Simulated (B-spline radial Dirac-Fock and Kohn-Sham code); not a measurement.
Binding energies of Cm³⁺

System: Cm³⁺ in the configuration [Rn] 5f7, inside a Watson sphere of charge -3 and radius 2.7 Å (a model of the Madelung potential; inside it an electron's potential energy is raised by 16.0 eV); nuclear rms radius 5.8153 fm (A = 247).

Method: relaxed Dirac-Fock hole states (ΔSCF) with Breit and QED corrections and a finite nucleus. Computed with an atomic code on a B-spline grid. No correlation. Energies are counted from the vacuum level.

All terms are in eV, carry their sign (relaxation lowers the binding energy) and add up to the binding energy; ⟨r⟩ is the mean radius of the orbital in the initial state.

```
  subshell  −ε (Koopmans)  relaxation    Breit      QED  binding energy  ⟨r⟩ (bohr)
    K (1s)       129213.1     -109.08  -557.44  -298.46        128248.1       0.013
   L1 (2s)        24737.4      -65.53   -70.73   -50.79         24550.4       0.053
L2 (2p1/2)        23864.5      -71.68  -117.15    -5.05         23670.6       0.043
L3 (2p3/2)        19120.2      -64.72   -60.35    -6.88         18988.2       0.053
   M1 (3s)         6427.7      -37.65   -14.24   -11.94          6363.8       0.138
M2 (3p1/2)         6030.1      -39.37   -23.97    -1.55          5965.2       0.129
M3 (3p3/2)         4914.1      -35.52   -11.51    -1.88          4865.2       0.148
M4 (3d3/2)         4294.4      -39.41   -10.39     0.80          4245.4       0.128
M5 (3d5/2)         4075.2      -38.17    -6.87     0.26          4030.5       0.134
   N1 (4s)         1734.6      -18.11    -3.34    -3.22          1709.9       0.298
N2 (4p1/2)         1551.7      -18.33    -5.75    -0.35          1527.3       0.296
N3 (4p3/2)         1250.9      -16.30    -2.35    -0.45          1231.8       0.332
N4 (4d3/2)          960.9      -16.68    -1.79     0.24           942.7       0.328
N5 (4d5/2)          906.1      -16.09    -0.93     0.11           889.2       0.338
N6 (4f5/2)          523.7      -17.12    -0.08     0.23           506.7       0.324
N7 (4f7/2)          509.0      -16.80     0.30     0.17           492.7       0.330
   O1 (5s)          416.9       -7.58    -0.76    -0.82           407.8       0.618
O2 (5p1/2)          341.3       -7.26    -1.28    -0.06           332.7       0.640
O3 (5p3/2)          267.0       -6.14    -0.43    -0.09           260.3       0.716
O4 (5d3/2)          153.0       -5.29    -0.22     0.07           147.6       0.793
O5 (5d5/2)          141.6       -4.96    -0.05     0.04           136.7       0.820
 O6,7 (5f)          21.45       -2.54     0.11     0.03           19.05       1.199
   P1 (6s)          74.68       -1.42    -0.15    -0.17           72.94       1.365
P2 (6p1/2)          49.78       -1.21    -0.22    -0.01           48.35       1.496
P3 (6p3/2)          36.41       -0.78    -0.06    -0.01           35.56       1.718
```

For the deepest level, K (1s), the Breit terms make up -0.435 % of the binding energy, QED -0.233 % and orbital relaxation -0.085 %.
